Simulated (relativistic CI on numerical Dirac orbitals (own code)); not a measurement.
Forbidden lines of Hs⁴⁷⁺

These numbers are calculated, not measured: Dirac-Coulomb-Breit CI, KLI orbitals optimised for each configuration, model QED, unscaled Slater integrals (own radial code, finite nucleus).

Configuration list (outside the closed core [Kr]): 4d10.4f14.5s, 4d10.4f14.5p, 4d10.4f14.5d, 4d10.4f13.5s2, 4d10.4f14.5f, 4d10.4f14.5g, 4d10.4f13.5s.5p, 4d10.4f14.6s, 4d9.4f14.5s2, 4d10.4f13.5s.5d, 4d10.4f14.6p, 4d10.4f13.5s.5f, 4d9.4f14.5s.5p, 4d10.4f14.6d, 4d10.4f13.5s.6s, 4d10.4f14.6f, 4d10.4f13.5s.5g. Double excitations out of closed p, d and f shells are left out; levels of such configurations are missing from the list, as are those of other unlisted configurations, and high levels can miss mixing partners.

```csv
λ vac (Å),Lower,Upper,Type,A (s⁻¹),log gf
18.573,4d10.4f14.5s 2S_1/2 [1],4d10.4f13.5s.5p 2D_3/2 [17],E2,5.88e+08,-3.92
26.021,4d10.4f14.5s 2S_1/2 [1],4d10.4f13.5s.5p 4G_5/2 [10],E2,2.30e+07,-4.85
35.105,4d10.4f14.5s 2S_1/2 [1],4d10.4f13.5s2 2F°_7/2 [4],E3,8.48e+02,-8.90
56.415,4d10.4f13.5s.5p 4D_7/2 [6],4d10.4f13.5s.5p 4G_11/2 [16],E2,1.14e+07,-4.19
56.883,4d10.4f13.5s.5p 4G_5/2 [10],4d10.4f13.5s.5p 4D_1/2 [24],E2,1.31e+07,-4.90
57.830,4d10.4f14.5d 2D_3/2 [11],4d10.4f13.5s.5p 4D_1/2 [24],M1,3.64e+06,-5.44
57.995,4d10.4f13.5s.5p 2D_5/2 [9],4d10.4f13.5s.5p 2D_3/2 [17],M1,4.21e+07,-4.07
58.444,4d10.4f13.5s.5p 2G_9/2 [7],4d10.4f13.5s.5p 4G_11/2 [16],E2,5.80e+06,-4.45
58.444,4d10.4f13.5s.5p 2G_9/2 [7],4d10.4f13.5s.5p 4G_11/2 [16],M1,4.20e+07,-3.59
58.494,4d10.4f13.5s.5p 2G_7/2 [8],4d10.4f13.5s.5p 4G_11/2 [16],E2,4.90e+06,-4.52
59.099,4d10.4f13.5s.5p 2D_5/2 [13],4d10.4f13.5s.5p 4D_1/2 [24],E2,7.87e+06,-5.08
59.325,4d10.4f13.5s.5p 4F_3/2 [14],4d10.4f13.5s.5p 4D_1/2 [24],M1,3.79e+07,-4.40
406.38,4d10.4f13.5s2 2F°_7/2 [4],4d10.4f13.5s2 2F°_5/2 [5],M1,2.27e+05,-4.47
```

Terms are leading LS components. Brackets give the number of a level in order of energy, since labels repeat. The list gives strong lines, with weight on those to low levels. Levels whose partners in the same complex of configurations lie outside the list can be far off, and so can their lines. Rates are taken at the computed energies, electric ones in the length gauge.

At this charge energies of transitions that change n are usually good to better than 1 %, and those within a shell (Δn = 0) to a few per cent.

From the table, what is the radiative lifetime of 4d10.4f13.5s.5p 4G_11/2?

The listed rates from this level add up to about 6.41e+07 s⁻¹, 100 % of its decay; with all channels τ = 1.56e-08 s.

LS names give the leading component of a level, which can be under half, so a name can repeat, a term be missing and a line seem to break the LS rules.

Run time: the run behind this took 1.5 s (wall time) on one thread of Intel Xeon Platinum 8488C (Sapphire Rapids). The host was shared with other jobs.
